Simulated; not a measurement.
Reaction (ligand exchange at a Ga–C bond): `[SiH3][CH2][GaH][SH]` + CH₃OH → `C[O][GaH][SH]` + `C[SiH3]`

Program: an electronic-structure code. Geometries: PBE0-D4/def2-TZVP. ΔE: electronic, gas phase. CCSD(T)/CBS adds triple-zeta CCSD(T) − MP2 to the extrapolated MP2 energy (def2 sets, frozen cores). This one scheme is used for every species. Functionals use def2-TZVPP. For Ga outer-core shells are correlated without core-valence functions, which leaves a few kJ/mol of doubt a bond. Scalar relativity is left out up to krypton. Each species was taken in one conformer, which may not be the lowest.

`[SiH3][CH2][GaH][SH]`:

```xyz
11

Si    0.835    0.558   -1.210
C    -0.280    0.899    0.250
Ga   -0.313   -0.567    1.555
S    -1.199   -2.489    0.936
H     0.327   -0.615   -1.972
H     0.910    1.720   -2.137
H     2.216    0.244   -0.749
H    -1.299    1.047   -0.122
H     0.034    1.818    0.753
H     0.248   -0.528    3.011
H    -1.478   -2.087   -0.315
```

CH₃OH:

```xyz
6

C     0.234   -0.162   -0.214
O    -0.229    0.483    0.950
H     1.287   -0.396   -0.052
H     0.160    0.476   -1.103
H    -0.297   -1.102   -0.411
H    -1.155    0.700    0.830
```

`C[O][GaH][SH]`:

Z-matrix (Å, degrees):
```
C
O 1 1.402
H 1 1.098 2 112.4
H 1 1.094 2 108.5 3 118.9
H 1 1.098 2 112.4 3 -122.2
Ga 2 1.780 1 124.3 3 61.2
S 6 2.200 2 117.7 1 -0.1
H 6 1.547 2 118.2 1 180.0
H 7 1.344 6 93.8 2 0.0
```

`C[SiH3]`:

Cartesian coordinates in Å:
```
C -0.516 -0.413 -0.733
Si 0.462 0.370 0.656
H -1.338 0.236 -1.042
H -0.938 -1.370 -0.419
H 0.121 -0.592 -1.603
H 1.034 1.675 0.227
H 1.583 -0.515 1.074
H -0.407 0.610 1.840
```

```csv
level,ΔE (kcal/mol),difference from CCSD(T)/CBS
PBE-D4,-13.2,-0.6
PBE0-D4,-12.4,0.2
ωB97X-V,-14.4,-1.8
ωB97M-V,-13.6,-1.0
B2PLYP,-15.4,-2.8
PBE,-13.8,-1.2
r2SCAN,-15.0,-2.4
PBE0,-13.0,-0.4
HF/def2-TZVPP,-16.1,-3.5
MP2/def2-TZVPP,-13.6,-1.0
SCS-MP2/def2-TZVPP,-14.5,-1.9
CCSD/def2-TZVPP,-13.8,-1.2
HF/def2-QZVPP,-16.4,-3.8
SCS-MP2/def2-QZVPP,-14.0,-1.4
HF/CBS(def2),-16.4,-3.8
MP2/CBS(def2),-12.4,0.2
CCSD(T)/CBS,-12.6,0
```

Largest T1 diagnostic among the species: 0.014.

In def2-TZVPP, CCSD(T) changes the Hartree–Fock value by +2.4 kcal/mol (the triples alone add +0.1 kcal/mol) and MP2 changes it by +2.5 kcal/mol. The D4 term adds +1.0 kcal/mol with B3LYP and +0.6 kcal/mol with PBE0; it sums over pairs of atoms, weighted by their polarisabilities, and B3LYP, whose exchange is more repulsive, gets the larger term. From PBE to PBE0 (25 % exact exchange), in def2-TZVPP and without D4, ΔE moves by +0.9 kcal/mol.

B3LYP here is the variant with VWN-RPA as its local correlation; programs differ in this.

CCSD(T)/CBS has its own doubt, a few kJ/mol and more with outer-core shells, so smaller differences from it don't rank the levels.

Wall times of runs on species here (6 to 11 atoms): PBE-D4/def2-TZVPP single point (4 runs), 0.75 to 2.6 s each on 2 to 4 threads; B97M-V/def2-TZVPP single point (3 runs), 2.5 to 9.5 s each on 2 to 4 threads; wB97M-V/def2-TZVPP single point (4 runs), 2.7 to 13 s each on 2 to 4 threads; PBE0-D4/def2-TZVP relaxation (4 runs), 2.9 to 83 s each on 2 to 4 threads; PBE0-D4/def2-TZVP vibrational analysis (3 runs), 18 s to 2.3 min each on 2 to 4 threads; CCSD(T)/def2-QZVPP single point, 87 s on 2 threads. The processor was Arm Neoverse V2 (where recorded). Some hosts were shared, so the times are rough. The program was a development build.
